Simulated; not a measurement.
Reactions of C₂H₇B₂Cl, SMILES `BCB(C)Cl`.

Program: an electronic-structure code. Geometries: PBE0-D4/def2-TZVP. ΔE: electronic, gas phase. CBS: MP2 limit from def2 TZ/QZ plus the TZ coupled-cluster correction, frozen cores. This one scheme is used for every species. Elements past krypton have def2 core potentials. For Br, Mo, Ta outer-core shells are correlated without core-valence functions, which leaves a few kJ/mol of doubt a bond. Scalar relativity is left out up to krypton. Each species was taken in one conformer, which may not be the lowest.

Question: Order these by ΔE at CCSD(T)/CBS, lowest first. (Estimate.)
A. `BCB(C)Cl` + CH₃NH₂ → `CNB(C)Cl` + `BC`
B. `BCB(C)Cl` + SiH₄ → `CB([SiH3])Cl` + `BC`
C. `BCB(C)Cl` + `NC([SiH3])[SiH2]Cl` → `BC([SiH3])[SiH2]Cl` + `CB(Cl)CN`
D. `BCB(C)Cl` + `C=C[SiH](F)Br` → `BCB(C)F` + `C=C[SiH](Cl)Br`
E. `BCB(C)Cl` + `[NH]=[Ta]([NH2])([NH2])[NH2]` → `C[N]=[Ta]([NH2])([NH2])[NH2]` + `BCBCl`
F. `BCB(C)Cl` + `[OH][Mo]([OH])([F])([F])([F])[Cl]` → `C[O][Mo]([OH])([F])([F])([F])[Cl]` + `BCBCl`
G. `BCB(C)Cl` + `C1N[SiH2]1` → `BN1C[SiH2]1` + `CB(C)Cl`

Answer: G (-1.32 eV), A (-1.23 eV), C (-0.34 eV), D (-0.07 eV), B (+0.44 eV), F (+0.58 eV), E (+0.74 eV).

Largest T1 diagnostic: 0.025, for `[OH][Mo]([OH])([F])([F])([F])[Cl]`, so its coupled-cluster energy is less sure.

Wall times of runs on species here: PBE0-D4/def2-TZVP vibrational analysis (13 runs), 9 s to 7.9 min each. They ran on 2 to 4 threads of various AMD EPYC and Arm Neoverse processors (where recorded), plus one NVIDIA H100 GPU for 3 of the runs. Some shared hosts and GPUs; development build.
